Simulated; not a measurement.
Molecular dynamics of ClFH4N2Zr

input.yaml

```yaml
crystal:
  periodic: [false, false, false]
  atoms:
    - { symbol: Zr, position_ang: [-0.028682, 0.017694, -0.050356] }
    - { symbol: Cl, position_ang: [-0.067594, 0.077169, 2.310062] }
    - { symbol: "N", position_ang: [1.891774, -0.086699, -0.638386] }
    - { symbol: H, position_ang: [2.378988, -0.875718, -1.080435] }
    - { symbol: H, position_ang: [2.557615, 0.691988, -0.531548] }
    - { symbol: F, position_ang: [-0.812532, 1.554362, -0.853137] }
    - { symbol: "N", position_ang: [-0.875733, -1.679433, -0.705163] }
    - { symbol: H, position_ang: [-0.857943, -2.569896, -0.187461] }
    - { symbol: H, position_ang: [-1.489193, -1.789467, -1.524576] }
basis:
  gaussian: { orbitals: def2-SVP }
hamiltonian:
  xc: lda
md:
  timestep: 4.0
  n_steps: 40
  ensemble: nvt_langevin
  temperature: 500.0
  initial_velocities: maxwell_boltzmann
  seed: 974544
  friction: 0.05
```

Run as:

```bash
$ dft run input.yaml --threads 4 --pin off --max-ram 5120MiB --backend cpu --events-out ev --progress --plain --runs-dir out
```

It starts from a relaxed structure.

Output, in part (one step line in 2, the closing report, with atoms numbered from 0):

```
md step     0: t =     0.00 fs  T =   444.4 K  F+E_penalty+E_count = -19478.08016600 eV  E_kin = 0.517040 eV  (31 SCF iters)
md step     2: t =     8.00 fs  T = 26666.8 K  F+E_penalty+E_count = -19466.37225341 eV  E_kin = 31.022511 eV  (54 SCF iters)
md step     4: t =    16.00 fs  T = 43798.9 K  F+E_penalty+E_count = -19449.30896517 eV  E_kin = 50.953033 eV  (229 SCF iters)
md step     6: t =    24.00 fs  T = 22080.7 K  F+E_penalty+E_count = -19450.80479960 eV  E_kin = 25.687417 eV  (870 SCF iters)
md step     8: t =    32.00 fs  T = 10795.9 K  F+E_penalty+E_count = -19451.28656488 eV  E_kin = 12.559359 eV  (1021 SCF iters)
md step    10: t =    40.00 fs  T =  5257.9 K  F+E_penalty+E_count = -19451.11863836 eV  E_kin = 6.116695 eV  (1269 SCF iters)
md step    12: t =    48.00 fs  T =  2501.9 K  F+E_penalty+E_count = -19451.07021538 eV  E_kin = 2.910601 eV  (905 SCF iters)
md step    14: t =    56.00 fs  T =  2023.5 K  F+E_penalty+E_count = -19451.24601963 eV  E_kin = 2.353975 eV  (1436 SCF iters)
md step    16: t =    64.00 fs  T =  1564.8 K  F+E_penalty+E_count = -19451.32498261 eV  E_kin = 1.820349 eV  (1451 SCF iters)
md step    18: t =    72.00 fs  T =  1194.5 K  F+E_penalty+E_count = -19451.28342249 eV  E_kin = 1.389662 eV  (1554 SCF iters)
md step    20: t =    80.00 fs  T =  1001.7 K  F+E_penalty+E_count = -19451.40211510 eV  E_kin = 1.165346 eV  (3830 SCF iters)
md step    22: t =    88.00 fs  T =   923.7 K  F+E_penalty+E_count = -19451.77506907 eV  E_kin = 1.074542 eV  (1089 SCF iters)
md step    24: t =    96.00 fs  T =   912.8 K  F+E_penalty+E_count = -19451.99644925 eV  E_kin = 1.061876 eV  (1005 SCF iters)
md step    26: t =   104.00 fs  T =   983.6 K  F+E_penalty+E_count = -19452.34307522 eV  E_kin = 1.144253 eV  (977 SCF iters)
md step    28: t =   112.00 fs  T =  1256.0 K  F+E_penalty+E_count = -19453.26853638 eV  E_kin = 1.461147 eV  (709 SCF iters)
md step    30: t =   120.00 fs  T =  2355.2 K  F+E_penalty+E_count = -19455.40283115 eV  E_kin = 2.739953 eV  (614 SCF iters)
md step    32: t =   128.00 fs  T =  1782.0 K  F+E_penalty+E_count = -19458.33445952 eV  E_kin = 2.073076 eV  (1221 SCF iters)
md step    34: t =   136.00 fs  T =  1500.1 K  F+E_penalty+E_count = -19458.14669081 eV  E_kin = 1.745091 eV  (852 SCF iters)
md step    36: t =   144.00 fs  T =  1040.3 K  F+E_penalty+E_count = -19457.78401630 eV  E_kin = 1.210172 eV  (626 SCF iters)
md step    38: t =   152.00 fs  T =   979.4 K  F+E_penalty+E_count = -19456.69457678 eV  E_kin = 1.139327 eV  (748 SCF iters)
md step    40: t =   160.00 fs  T =   554.8 K  F+E_penalty+E_count = -19455.22391295 eV  E_kin = 0.645436 eV  (2211 SCF iters)
Total energy: -19455.22404920 eV, -714.9662965835 hartree
Atom 0 at    -0.323284     0.288026     0.380979 Å, force     2.539802    -4.460568    -0.203377 eV/Å
Atom 1 at     0.424277     0.087336     2.651286 Å, force    -0.711000     0.326176    -0.821334 eV/Å
Atom 2 at     1.387215    -1.214648     0.056423 Å, force    -7.503018    -0.482954    -5.083523 eV/Å
Atom 3 at     8.279956   -12.211772    -6.146358 Å, force     0.000024    -0.000037    -0.000033 eV/Å
Atom 4 at    11.318300     7.580938     1.343576 Å, force    -0.000079     0.000038     0.000000 eV/Å
Atom 5 at    -0.592477     1.921466    -0.496914 Å, force     0.248521     0.303196    -0.220214 eV/Å
Atom 6 at     0.132124    -1.659468    -0.905754 Å, force     5.413252     4.284696     6.332696 eV/Å
Atom 7 at    -2.731541    -4.802856     0.891860 Å, force     0.012502     0.029444    -0.004225 eV/Å
Atom 8 at   -14.229863   -10.716492   -21.973052 Å, force    -0.000005     0.000010     0.000009 eV/Å
Dipole moment:    -0.717307     0.804440     0.508737 e Å
```

The run went to its last step. The temperature shot up to 69000 K, far beyond the bath's, so the integration failed: the time step of 4 fs is too long for the fastest motions that this run met, and the later frames carry no physical meaning.

Parted: N3–H4 1.03 → 14.38 Å, N3–H5 1.03 → 13.33 Å, N7–H8 1.03 → 4.62 Å, N7–H9 1.03 → 27.06 Å. It ends as ClFN2Zr + H + H + H + H. Pairs count as bonded within 1.25 times the sum of covalent radii (0.12 Å more for H–H).

Last frame:

```xyz
9
Properties=species:S:1:pos:R:3
Zr -0.323 0.288 0.381
Cl 0.424 0.087 2.651
N 1.387 -1.215 0.056
H 8.280 -12.212 -6.146
H 11.318 7.581 1.344
F -0.593 1.921 -0.497
N 0.132 -1.659 -0.906
H -2.732 -4.803 0.892
H -14.230 -10.716 -21.973
```

Time of the run: 9.9 min on 4 threads of Intel(R) Xeon(R) Platinum 8488C (Sapphire Rapids), on a shared host, peak memory 0.26 GiB.
